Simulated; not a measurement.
Geometry (Å), basis def2-TZVPD:
```xyz
2

Zn     0.00000     0.00000    -0.04962
H      0.00000     0.00000     1.48848
```

Output of a run of the program:

```
WARN dft: RAYON_NUM_THREADS=1 ignored (pool sized by the plan → 1); use --threads N
Functional definition: revPBE
integrals: 0.01 GiB planned
515 factors; their error is unknown
mean field: 0.12 GiB planned
mean field evaluation 1: about -48420.4596 eV, gradient 3.6e1 eV
mean field evaluation 2: about -48411.7693 eV, gradient 7.5e1 eV
mean field evaluation 4: about -48423.4020 eV, gradient 6.6e0 eV
mean field evaluation 8: about -48423.5324 eV, gradient 4.9e-2 eV
mean field -48423.53240724 eV, -1779.5319933168 hartree, gradient 7.7e-5 eV, S^2 0.000000; 0 other end points of the search recorded, 0 dependent functions left out
the calculation of the forces begins
reference -48423.53245680 eV, -1779.5319951382 hartree; 15, 15 occupied and 45, 45 virtual orbitals, 515 factors
Total energy: -48423.53245680 eV, -1779.5319951382 hartree
Atom 0 at    -0.000000    -0.000000    -0.049616 Å, force     0.000000    -0.000000    -0.061527 eV/Å
Atom 1 at     0.000000     0.000000     1.488475 Å, force    -0.000000     0.000000     0.061527 eV/Å
Dipole moment:     0.000000     0.000000    -0.280117 e Å
```

### Question
Write an input that produces this run.

### Answer
One answer among several that fit: 
Input:
```yaml
crystal:
  periodic: [false, false, false]
  atoms:
    - {symbol: Zn, position_ang: [-0.00000000, -0.00000000, -0.04961585]}
    - {symbol: H, position_ang: [0.00000000, 0.00000000, 1.48847542]}
basis:
  gaussian:
    orbitals: def2-TZVPD
hamiltonian:
  xc: {name: revPBE}
total_charge: 1
output: {forces: true}
```
